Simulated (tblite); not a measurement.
Compound: C₃H₁₃B₂N₂P.
Numbering: `[CH3:1][NH:2][BH:3][PH:4][BH:5][N:6]([CH3:7])[CH3:8]` (hydrogens: H9, H10, H11 on C1; H12 on N2; H13 on B3; H14 on P4; H15 on B5; H16, H17, H18 on C7; H19, H20, H21 on C8)

Computed with GFN2-xTB (tblite), gas phase: L-BFGS steps from a force-field or distance-geometry start until the largest atomic force falls under 0.01 eV/Å.

Step 44: E = -650.9316 eV
```
atom  x, y, z in Å  |  force x, y, z in eV/Å
C1      4.2721   -0.0656   -0.5946   -0.039   0.063  -0.065
N2      2.9703   -0.6157   -0.2840   -0.056  -0.179  -0.028
B3      2.0202   -0.1694    0.6087   -0.089  -0.022   0.005
P4      0.3441   -1.1439    0.5617    0.063  -0.075   0.133
B5     -0.8265    0.3257    0.1810    0.085   0.122  -0.087
N6     -2.2040    0.2408    0.1126    0.055  -0.010  -0.029
C7     -2.9459   -0.9741    0.3524   -0.071  -0.111   0.062
C8     -3.0381    1.4109   -0.0961   -0.027   0.029   0.072
H9      5.0194   -0.3339    0.1561   -0.026   0.007   0.057
H10     4.1962    1.0174   -0.6536    0.090   0.115   0.116
H11     4.6160   -0.4284   -1.5606    0.011  -0.051  -0.064
H12     2.7763   -1.4675   -0.7910    0.013  -0.006  -0.059
H13     2.2539    0.7709    1.2760   -0.108  -0.078  -0.015
H14     0.0633   -1.1659    1.9198    0.002   0.016  -0.041
H15    -0.3263    1.3549   -0.0568   -0.018   0.237  -0.107
H16    -2.3123   -1.8331    0.1419    0.087  -0.012   0.042
H17    -3.2832   -1.0431    1.3885   -0.015   0.036   0.135
H18    -3.8303   -1.0296   -0.2843    0.001   0.049  -0.111
H19    -2.5245    2.1354   -0.7302   -0.047  -0.119   0.013
H20    -3.9857    1.1204   -0.5600    0.129   0.075  -0.035
H21    -3.2640    1.9111    0.8531   -0.041  -0.085   0.006
```

Step 45: E = -650.9393 eV
```
atom  x, y, z in Å  |  force x, y, z in eV/Å
C1      4.2696   -0.0627   -0.5902   -0.021   0.017  -0.062
N2      2.9684   -0.6288   -0.2900    0.015   0.000   0.002
B3      2.0165   -0.1829    0.6041    0.013  -0.014  -0.073
P4      0.3414   -1.1460    0.5556   -0.001  -0.083   0.110
B5     -0.8242    0.3328    0.1816    0.105   0.051  -0.060
N6     -2.2010    0.2423    0.1155   -0.028   0.082  -0.038
C7     -2.9442   -0.9717    0.3605   -0.016  -0.065   0.055
C8     -3.0404    1.4089   -0.0997   -0.040   0.040   0.116
H9      5.0160   -0.3393    0.1621   -0.080   0.046   0.006
H10     4.1952    1.0237   -0.6425    0.048   0.000   0.150
H11     4.6216   -0.4147   -1.5587   -0.008  -0.047  -0.035
H12     2.7809   -1.4731   -0.8109    0.005  -0.016  -0.044
H13     2.2540    0.7607    1.2664   -0.109  -0.095  -0.004
H14     0.0608   -1.1613    1.9121   -0.002   0.006  -0.006
H15    -0.3188    1.3622   -0.0430   -0.044   0.236  -0.121
H16    -2.3047   -1.8261    0.1563    0.088  -0.070   0.048
H17    -3.2832   -1.0320    1.3963   -0.017   0.025   0.137
H18    -3.8262   -1.0340   -0.2785    0.003   0.056  -0.114
H19    -2.5268    2.1360   -0.7296   -0.030  -0.107   0.008
H20    -3.9810    1.1118   -0.5738    0.125   0.076  -0.032
H21    -3.2826    1.9115    0.8470   -0.007  -0.137  -0.044
```

Step 46: E = -650.9476 eV
```
atom  x, y, z in Å  |  force x, y, z in eV/Å
C1      4.2644   -0.0599   -0.5858    0.005  -0.024  -0.045
N2      2.9663   -0.6440   -0.2934    0.060   0.135  -0.020
B3      2.0115   -0.1965    0.5985    0.093  -0.028  -0.137
P4      0.3372   -1.1468    0.5524   -0.063  -0.094   0.097
B5     -0.8193    0.3420    0.1769    0.036  -0.008  -0.030
N6     -2.1978    0.2439    0.1143    0.025   0.071   0.010
C7     -2.9421   -0.9710    0.3667    0.053   0.008   0.031
C8     -3.0408    1.4061   -0.0988   -0.019   0.048   0.052
H9      5.0098   -0.3420    0.1677   -0.101   0.063  -0.026
H10     4.1915    1.0298   -0.6274   -0.001  -0.107   0.151
H11     4.6226   -0.4035   -1.5561   -0.016  -0.025  -0.012
H12     2.7846   -1.4790   -0.8316    0.003  -0.002  -0.003
H13     2.2522    0.7493    1.2536   -0.100  -0.073   0.034
H14     0.0574   -1.1509    1.9092   -0.005   0.003  -0.001
H15    -0.3111    1.3744   -0.0373   -0.087   0.179  -0.125
H16    -2.2949   -1.8211    0.1698    0.060  -0.094   0.064
H17    -3.2830   -1.0206    1.4039   -0.012   0.015   0.075
H18    -3.8211   -1.0392   -0.2784    0.043   0.055  -0.066
H19    -2.5289    2.1350   -0.7254    0.003  -0.057  -0.012
H20    -3.9723    1.1044   -0.5815    0.027   0.058  -0.066
H21    -3.2952    1.9068    0.8428   -0.003  -0.123   0.031
```

Step 47: E = -650.9542 eV
```
atom  x, y, z in Å  |  force x, y, z in eV/Å
C1      4.2627   -0.0579   -0.5845    0.024  -0.050  -0.011
N2      2.9660   -0.6504   -0.3005    0.080   0.197  -0.040
B3      2.0077   -0.2073    0.5892    0.115  -0.031  -0.114
P4      0.3340   -1.1532    0.5493   -0.103  -0.017  -0.002
B5     -0.8146    0.3505    0.1759   -0.002  -0.063  -0.008
N6     -2.1942    0.2463    0.1180   -0.017   0.085   0.033
C7     -2.9403   -0.9701    0.3759    0.109   0.066   0.008
C8     -3.0432    1.4049   -0.1002   -0.003  -0.004   0.038
H9      5.0022   -0.3450    0.1734   -0.080   0.053  -0.051
H10     4.1927    1.0329   -0.6126   -0.032  -0.133   0.121
H11     4.6252   -0.3955   -1.5562   -0.014   0.004   0.018
H12     2.7918   -1.4804   -0.8471   -0.018  -0.035  -0.012
H13     2.2491    0.7351    1.2475   -0.097  -0.051   0.047
H14     0.0564   -1.1477    1.9031   -0.012   0.003   0.068
H15    -0.3068    1.3884   -0.0303   -0.118   0.086  -0.117
H16    -2.2873   -1.8186    0.1844    0.014  -0.074   0.082
H17    -3.2837   -1.0116    1.4149    0.003   0.009  -0.014
H18    -3.8164   -1.0401   -0.2765    0.095   0.045  -0.001
H19    -2.5305    2.1320   -0.7246    0.043   0.011  -0.021
H20    -3.9658    1.1002   -0.5958   -0.009   0.028  -0.063
H21    -3.3138    1.9047    0.8371    0.022  -0.130   0.037
```

**Question.** Estimate the geometry and energy of step 48. (The exact step hangs on the optimiser's Hessian estimate; all steps are aligned on step 47, rigid shifts and turns removed.)

**Answer.** E = -650.9600 eV, largest force 0.180 eV/Å
```
atom  x, y, z in Å  |  force x, y, z in eV/Å
C1      4.2596   -0.0571   -0.5838    0.036  -0.049   0.012
N2      2.9656   -0.6536   -0.3055    0.035   0.151  -0.080
B3      2.0054   -0.2149    0.5815    0.055  -0.031  -0.062
P4      0.3285   -1.1563    0.5489   -0.072   0.020  -0.033
B5     -0.8097    0.3557    0.1699   -0.044  -0.028   0.005
N6     -2.1907    0.2490    0.1182    0.029  -0.007   0.072
C7     -2.9363   -0.9695    0.3799    0.121   0.088  -0.009
C8     -3.0428    1.4032   -0.0970    0.030  -0.011  -0.065
H9      4.9924   -0.3451    0.1776   -0.011   0.016  -0.036
H10     4.1902    1.0329   -0.5996   -0.048  -0.100   0.075
H11     4.6225   -0.3919   -1.5557    0.016   0.028   0.013
H12     2.7966   -1.4820   -0.8562   -0.028  -0.038  -0.009
H13     2.2439    0.7248    1.2427   -0.084  -0.023   0.061
H14     0.0538   -1.1379    1.9032   -0.013   0.006   0.072
H15    -0.3047    1.4002   -0.0348   -0.146  -0.024  -0.103
H16    -2.2803   -1.8192    0.1943   -0.022  -0.028   0.094
H17    -3.2838   -1.0055    1.4199    0.018   0.009  -0.090
H18    -3.8094   -1.0408   -0.2798    0.139   0.035   0.059
H19    -2.5305    2.1299   -0.7206    0.059   0.061  -0.017
H20    -3.9590    1.0976   -0.5998   -0.079   0.004  -0.083
H21    -3.3201    1.8977    0.8370    0.008  -0.078   0.125
```

The energy changes by -0.0058 eV. The first-order estimate −F·Δx gives -0.0083 eV and the mean of the old and new forces, exact on a quadratic surface, -0.0058 eV. The step makes an angle of 67° with the force vector and moves no atom by more than 0.013 Å.

What follows is the cost of the whole relaxation. Time: 2.7 s. Hardware: an Arm Neoverse N1 with one thread, shared host.
